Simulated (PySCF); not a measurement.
CH₈OP₂Si₂.
Cartesian coordinates in Å at the GFN2-xTB level; atoms count from 1:
```xyz
14
CH8OP2Si2 angstrom
C      2.660   -0.058    0.056
O      1.517    0.639    0.466
Si     0.176   -0.039    1.059
P     -1.379    1.582    1.230
Si    -2.532    0.181   -0.121
P     -0.881   -1.338   -0.464
H      3.297    0.636   -0.491
H      2.387   -0.896   -0.589
H      3.196   -0.441    0.926
H      0.391   -0.725    2.337
H     -0.878    2.346    0.195
H     -2.942    0.767   -1.396
H     -3.667   -0.379    0.613
H     -1.345   -2.277    0.437
```

Method: PySCF 2.14.0, density-fitted response routines, TDDFT PBE0/def2-SVPD, vertical, gas phase, core orbitals frozen in the response.

Kohn–Sham orbitals with the atoms that hold most of them (Löwdin shares over 4%, at most four atoms; ? is withheld):

```
orbital  ε (eV)                             atoms
 LUMO+2   -0.24  Si5 23%, P4 17%, Si3 16%, P6 15%
 LUMO+1   -0.53  Si5 21%, P6 19%, Si3 16%, P4 15%
   LUMO       ?                                 ?
   HOMO   -6.57                                 ?
 HOMO-1   -7.86  P6 19%, O2 18%, Si3 16%, Si5 12%
 HOMO-2   -8.31   P6 40%, P4 26%, Si5 11%, Si3 8%
 HOMO-3   -8.45  P4 33%, Si5 16%, O2 15%, Si3 12%
```

(1) Give the leading atoms of the LUMO.

(2) Give the leading atoms of the HOMO.

(3) What is the LUMO energy, and the HOMO–LUMO gap?

Answers

(1) Si5 (bonded to 2 P and 2 H) 19%; P4 (bonded to 2 Si and H) 19%; Si3 (bonded to O, 2 P and H) 18%; P6 (bonded to 2 Si and H) 18%. By element: silicon 38%, phosphorus 38%.

(2) P4 (bonded to 2 Si and H) 38%; P6 (bonded to 2 Si and H) 35%; Si3 (bonded to O, 2 P and H) 9%; Si5 (bonded to 2 P and 2 H) 7%. By element: phosphorus 73%, silicon 16%.

(3) ε(LUMO) = -0.68 eV; the gap is 5.89 eV (0.2165 hartree).

Q: The HOMO–LUMO gap is 5.89 eV. Where does the response calculation put the lowest singlet, and from which orbitals?

A: S1 is at 4.67 eV (f = 0.0002), 1.22 eV below the gap, made of HOMO→LUMO (97%). Without the coupling terms of the response equations the lowest excitation would equal the gap.

Q: One configuration dominates each of S1, S2, S5 and S6. Which, and how do the shares of the two leading atoms of either orbital change from the occupied to the empty one?

A: 
- S1 (4.67 eV, f 0.0002), HOMO→LUMO (97%): P4 38% → 19%, P6 35% → 18%, Si5 7% → 19%
- S2 (4.83 eV, f 0.0002), HOMO→LUMO+1 (97%): P4 38% → 15%, P6 35% → 19%, Si5 7% → 21%
- S5 (5.89 eV, f 0.0032), HOMO-1→LUMO (93%): P6 19% → 18%, O2 18% → at most 19%, Si5 12% → 19%, P4 at most 12% → 19%
- S6 (6.17 eV, f 0.0002), HOMO-1→LUMO+1 (76%): P6 19% → 19%, O2 18% → at most 15%, Si5 12% → 21%

Löwdin shares depend on the basis, the more so with diffuse functions.

On Arm Neoverse V1, one thread, no GPU (shared host), this took 28 s.

One conformer stands for the species.
